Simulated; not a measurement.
Coupled-cluster diagnostics for C6H16Si4, a cluster cut from zinc blende SiC (hydrogen-capped).

Geometry of the singlet (PBE-D4/def2-SVP):

```xyz
26

C    -1.773   -0.622   -1.104
C    -0.890   -0.740    1.847
C     0.902   -1.953   -0.349
C     0.890    0.740   -1.847
C     1.773    0.622    1.103
C    -0.902    1.953    0.349
Si   -0.897   -1.688    0.201
Si   -0.909    1.055   -1.325
Si   -0.009    0.934    1.680
Si    1.816   -0.301   -0.556
H    -2.832   -0.460   -0.804
H    -1.795   -1.162   -2.075
H    -1.935   -0.580    2.190
H    -0.386   -1.351    2.627
H     0.920   -2.514   -1.309
H     1.432   -2.582    0.400
H     0.908    0.220   -2.829
H     1.413    1.711   -1.988
H     2.318    0.032    1.873
H     2.309    1.591    1.005
H    -1.947    2.153    0.670
H    -0.405    2.942    0.240
H    -1.603   -3.016    0.359
H    -1.625    1.885   -2.367
H    -0.016    1.669    3.002
H     3.243   -0.538   -0.993
```

Correlated methods freeze 26 core orbitals.

Q: Estimate the CCSD(T) correlation energy, the shares of MP2 and (T), T1 and the reference's ⟨S²⟩ for: charge 0, singlet, own geometry in def2-TZVP; and the rough time on 2 threads of AMD EPYC 7R13 on a shared host and a share (18 GiB) of an NVIDIA H100 80GB HBM3.

A: 
```
                          state      basis  correlation (eV)  MP2 share (%)  (T) share (%)     T1  ⟨S²⟩ (pure)  wall time
charge 0, singlet, own geometry  def2-TZVP           -44.701           89.1            4.3  0.012  0.00 (0.00)       35 s
```
Customary marks for T1 are 0.02 (closed shells), 0.045 (open shells) and about 0.05 (3d metals). T1 stays under 0.02 throughout.
